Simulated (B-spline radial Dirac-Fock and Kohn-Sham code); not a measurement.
# X-ray scattering factor of Fr⁷³⁺

System: the Fr⁷³⁺ ion, [Ne] 3s2 3p2.

The run's input, task.json:

```json
{"items": [{
  "Z": 87,
  "q": 73,
  "cfg": [[1, 0, 2], [2, 0, 2], [2, 1, 6], [3, 0, 2], [3, 1, 2]],
  "A": 223,
  "rrms": 5.6951,
  "do": ["scatter"],
  "s": [0.0, 0.07, 0.09, 0.11, 0.13, 0.15, 0.19, 0.23, 0.27, 0.33, 0.4, 0.49, 0.59, 0.71, 0.87, 1.05, 1.27, 1.54, 1.86, 2.26, 2.73, 3.31, 4.01],
  "pz": [0, 0.1, 0.2, 0.3, 0.4, 0.5, 0.6, 0.8, 1.0, 1.2, 1.4, 1.6, 1.8, 2.0, 2.5, 3.0, 4.0, 5.0, 7.0, 10.0, 15.0, 20.0, 30.0, 40.0, 60.0, 100.0],
  "hv_scatter": [1000, 8047.8, 10000, 17479.3, 20000, 30000, 200000, 1000000]
}]}
```

Run with: `python xray_run.py task.json out`

Calculated with a B-spline atomic structure program, using configuration-average Dirac-Fock orbitals. f₀ is the Fourier transform of the spherical electron density, S the Waller-Hartree incoherent function, and s = sin θ/λ. The electron scattering factor follows from the Mott-Bethe formula f_e = 0.023934 Å⁻¹·(Z − f₀)/s².

```
s (Å⁻¹)      f₀      S  f_e (Å)
      0  14.000  0.000        –
   0.07  13.995  0.006  356.591
   0.09  13.992  0.011  215.725
   0.11  13.988  0.016  144.419
   0.13  13.983  0.022  103.407
   0.15  13.978  0.030   77.676
   0.19  13.964  0.047   48.422
   0.23  13.948  0.069   33.052
   0.27  13.928  0.095   23.990
   0.33  13.893  0.142   16.067
    0.4  13.844  0.207   10.943
   0.49  13.767  0.308    7.300
   0.59  13.665  0.441    5.042
   0.71  13.519  0.628    3.489
   0.87  13.290  0.916    2.331
   1.05  12.990  1.285    1.607
   1.27  12.570  1.780    1.104
   1.54  11.996  2.424    0.757
   1.86  11.265  3.188    0.524
   2.26  10.332  4.084    0.359
   2.73   9.285  5.003    0.250
   3.31   8.151  5.941    0.172
   4.01   7.053  6.870    0.119
```

f₀ starts at the number of electrons, 14. The sum of ⟨r²⟩ over the electrons is 0.1338 bohr². For an ion f_e diverges as s goes to zero, because of the net charge.
